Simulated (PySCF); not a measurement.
Geometry:
| atom | x (Å) | y (Å) | z (Å) |
| --- | --- | --- | --- |
| Ru1 | -0.008 | -0.007 | 0.002 |
| P2 | -0.023 | 0.017 | 2.315 |
| H3 | 0.696 | 1.029 | 3.003 |
| H4 | 0.484 | -1.103 | 3.024 |
| H5 | -1.258 | 0.147 | 3.003 |
| P6 | 0.008 | -0.031 | -2.311 |
| H7 | 0.668 | -1.089 | -2.989 |
| H8 | 0.601 | 1.052 | -3.010 |
| H9 | -1.222 | -0.078 | -3.017 |
| C10 | 1.905 | 0.000 | 0.015 |
| O11 | 3.058 | 0.006 | 0.023 |
| C12 | -0.952 | 1.659 | -0.021 |
| O13 | -1.509 | 2.668 | -0.031 |
| C14 | -0.957 | -1.671 | 0.015 |
| O15 | -1.524 | -2.674 | 0.023 |

Fast rotation and ring inversion assumed for equivalent nuclei, scalar relativity only through the core potential, one conformer, isolated molecule. Shieldings: GIAO PBE0/pcSseg-1 (def2-TZVP on Ru); geometry from PBE0-D3(BJ)/def2-SVP; PySCF 2.14.

References, each an isolated molecule treated in the same way: ¹³C (σref 184.41), ¹H (σref 31.27) vs TMS; ³¹P (σref 310.13) against H3PO4; H2O for ¹⁷O (σref 334.56).

```
            atoms  nucleus  count  δ (ppm)
H3/H4/H5/H7/H8/H9       ¹H      6        ?
      C10/C12/C14      ¹³C      3    223.8
      O11/O13/O15      ¹⁷O      3        ?
            P2/P6      ³¹P      2   -128.8
```

Problem. Fill in the missing shifts.

Solution. 
- H3/H4/H5/H7/H8/H9: 4.48 ppm, hydrogen on a phosphorus bonded to Ru
- O11/O13/O15: 425.8 ppm, oxygen bonded to C

Ru is described by an effective core potential, so it has no shielding of its own here; spin–orbit effects on the atoms bonded to it, which can be large, are absent, and the values of these neighbours are rough. Shifts are as computed, not scaled to solution data. Of 1309 compounds with measured shifts, 239 miss one by over three times the rms of a fit or turn the order of signals round; such compounds aren't used in these exercises. Unscaled 17O shifts of doubly bonded oxygen tend to come out too high, by tens of ppm or more. Experimental scales use liquid or dissolved standards, which lie at an offset from isolated H2O (liquid H2O: subtract about 36 ppm) and H3PO4.

Timing: the PBE0/pcSseg-1 Ru:def2-TZVP NMR shielding run behind this (15 atoms in its input) took 66 s of wall time on one thread of Arm Neoverse V1, with a peak memory of 1.2 GiB. The host was shared with other jobs.
